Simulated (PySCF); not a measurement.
Chain-length series, n-germane amino/cyano (end groups after the name). Isolated molecules, 0 K electronic values unless said otherwise. One relaxed conformer stands for each flexible species; it need not be the lowest. Strings in code marks are SMILES.

Calculation: TPSSh-D3(BJ)/def2-TZVP // PBE0-D3(BJ)/def2-SVP in PySCF. Excitations are Tamm–Dancoff values on a coarser integration grid. The basis has no diffuse functions, so Rydberg states are missing or too high.

```tsv
species	LUMO (eV)	S1 oscillator strength	HOMO–LUMO gap (eV)	S1 excitation (TDA) (eV)
n = 1 (`N#[C][GeH2][NH2]`)	-1.04	0.016	6.22	5.74
n = 2 (`[GeH2]([GeH2][C]#N)[NH2]`)	?	?	?	5.61
n = 3 (`N#[C][GeH2][GeH2][GeH2][NH2]`)	-1.17	0.019	5.74	5.35
n = 4 (`N#[C][GeH2][GeH2][GeH2][GeH2][NH2]`)	?	0.036	5.45	?
n = 5 (`N#[C][GeH2][GeH2][GeH2][GeH2][GeH2][NH2]`)	-1.50	0.067	5.25	4.99
```

Question: Some entries are withheld; supply them.

Answer: 
- n = 2 (`[GeH2]([GeH2][C]#N)[NH2]`), LUMO (eV): -0.94
- n = 2 (`[GeH2]([GeH2][C]#N)[NH2]`), S1 oscillator strength: 0.005
- n = 2 (`[GeH2]([GeH2][C]#N)[NH2]`), HOMO–LUMO gap (eV): 6.08
- n = 4 (`N#[C][GeH2][GeH2][GeH2][GeH2][NH2]`), LUMO (eV): -1.36
- n = 4 (`N#[C][GeH2][GeH2][GeH2][GeH2][NH2]`), S1 excitation (TDA) (eV): 5.14
